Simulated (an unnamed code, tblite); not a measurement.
Cost and result up the ladder for Co octafluoroporphyrin (C₂₀H₄CoF₈N₄) (37 atoms). The state is a doublet with charge 0. Geometry: PBE-D4/def2-SVP.

```xyz
37

F    -3.983   -3.693    0.413
C    -3.179   -2.710    0.812
C    -3.128   -2.064    2.016
F    -3.868   -2.248    3.107
C    -2.072   -1.082    1.915
C    -1.731   -0.236    2.958
C    -0.714    0.700    2.852
N     0.080    0.926    1.740
C     0.940    1.944    2.115
C     1.925    2.518    1.327
C     2.160    2.114    0.022
N     1.482    1.120   -0.663
C     2.069    1.085   -1.917
C     1.725    0.242   -2.961
C     0.711   -0.697   -2.853
N    -0.078   -0.928   -1.739
C    -0.935   -1.948   -2.112
C    -1.917   -2.526   -1.323
C    -2.155   -2.119   -0.019
N    -1.480   -1.122    0.665
C    -0.681   -2.361   -3.474
F    -1.357   -3.325   -4.095
C     0.344   -1.582   -3.935
F     0.935   -1.582   -5.128
C     3.125    2.067   -2.018
F     3.861    2.256   -3.111
C     3.182    2.707   -0.810
F     3.988    3.688   -0.410
C     0.683    2.359    3.475
F     1.360    3.321    4.097
C    -0.347    1.585    3.934
F    -0.943    1.589    5.124
H    -2.285   -0.310    3.903
H     2.539    3.323    1.750
H     2.274    0.320   -3.908
H    -2.530   -3.332   -1.746
Co    0.001   -0.001    0.001
```

The unnamed code on 2 threads of AMD EPYC 7R13 on a shared host and a share (18 GiB) of an NVIDIA H100 80GB HBM3; xTB runs through tblite. Times are rough, summed over both states, and most runs start from the orbitals of an earlier one. PBE0-D4/def2-SVP serves as the yardstick here, not as an exact answer. Differences are given only for rows in sets of like size (and for xTB, whose basis is part of the method), since another set adds its own error. The other state is a quartet at its own geometry.

The 6-31G sets use Cartesian d functions. The xTB rows come from tblite. B3LYP takes the VWN-RPA correlation. Correlated methods freeze 37 core orbitals; core or outer-core shells of Co are correlated, in sets that lack core-valence functions. Single mean-field runs in def2-SVP are fitted with def2-universal-jkfit.

Run but left out: HF/6-31G, HF/def2-SVP, MP2/def2-SVP (doublet: ⟨S²⟩ 3.08 to 3.89, where a pure state has 0.75).

Correlated methods converge slowly with the basis, most of all in double-zeta sets.

xTB has no spin-polarisation term.

| level | functions | wall time | quartet − doublet (eV) | difference from PBE0-D4/def2-SVP (eV) |
| --- | --- | --- | --- | --- |
| GFN1-xTB | 145 | – | 1.98 | 1.92 |
| GFN2-xTB | 141 | – | 1.85 | 1.79 |
| PBE-D4/def2-SVP (with forces) | 499 | 28 s | 0.66 | 0.60 |
| PBE0-D4/def2-SVP (with forces) | 499 | 28 s | 0.06 | 0.00 |
| r2SCAN-D4/def2-SVP | 499 | 30 s | 0.35 | 0.29 |
| B3LYP-D4/6-31G | 325 | 38 s | 0.05 | – |
| RPA@PBE/def2-SVP | 499 | 40 s | 0.09 | 0.03 |
| r2SCANh-D4/def2-SVP | 499 | 46 s | 0.13 | 0.06 |
| B2PLYP/def2-SVP | 499 | 52 s | -0.07 | -0.13 |
| BHLYP-D4/def2-SVP | 499 | 1.9 min | -0.38 | -0.44 |
